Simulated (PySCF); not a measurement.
Identify the compound

An unknown has the formula C₆H₁₁FN₂Si. Its calculated NMR data are:

¹H NMR (500 MHz, computed): δ 5.17 (s, 3H), 2.79 (q, 2H), 2.44 (s, 3H), 1.26 (t, 3H).

¹³C{¹H} NMR (computed): δ 158.3, 150.0, 134.5, 24.6, 16.5, 10.2.

PySCF 2.14 calculation with geometry from GFN2-xTB and GIAO PBE0/pcSseg-1 shieldings; one computed conformer, isolated molecule, equivalent nuclei averaged, non-relativistic Hamiltonian.

Referencing at the same level of theory: ¹H (31.72 ppm), ¹³C (186.93 ppm) against TMS.

Problem. Which of these isomers gave the spectra?
A. CCc1nn([SiH3])c(C)c1F
B. CC(C)n1nc(F)cc1[SiH3]
C. CCCc1c(F)cnn1[SiH3]

Solution. A. 

1. The formula gives 3 degrees of unsaturation (1 ring in the answer).
2. 6 carbon signals for 6 carbons: no two carbons are equivalent.
3. Carbon types of the structure: 3 × C, 1 × CH2, 2 × CH3, leaving 3 H on heteroatoms.
4. δC 158.3: aromatic carbon bearing fluorine; σ withdrawal by the attached heteroatom moves it downfield of the ring CH carbons.
5. δC 150.0, 134.5: substituted aromatic carbon next to a ring nitrogen.
6. δC 16.5: methyl carbon; a saturated carbon with 1 carbon neighbour and no heteroatom attached.
7. δH 2.79: hydrogen on an sp3 CH2 on an aromatic ring; benzylic-type position, deshielded by the ring.
8. δH 2.44: hydrogen on a methyl carbon on an aromatic ring; benzylic-type position, deshielded by the ring.

The others: CCCc1c(F)cnn1[SiH3] would give 5 signals for carbon-bound and other non-exchanging H, not 4; CC(C)n1nc(F)cc1[SiH3] would give 5 carbon signals, not 6.

Splittings by ¹⁹F in the carbon and heteronuclear signals aren't shown, as no couplings were computed. Shifts are as computed. Against solution values, carbons near 30 ppm lie about +3 ppm off and those near 130 ppm about +5 ppm. Of 1309 compounds with measured shifts, 239 miss one by over three times the rms of a fit or turn the order of signals round; such compounds aren't used in these exercises. Multiplicities follow the n + 1 count of equivalent neighbours, as no J values were calculated; m marks all less simple cases, F and P coupling included.

Timing: 3 timed runs behind this (PBE0/pcSseg-1 NMR shielding; inputs of 21 atoms) needed 55 to 99 s of wall time each, on one thread of Arm Neoverse N1 or Arm Neoverse V1. The hosts were shared, so the times are rough.
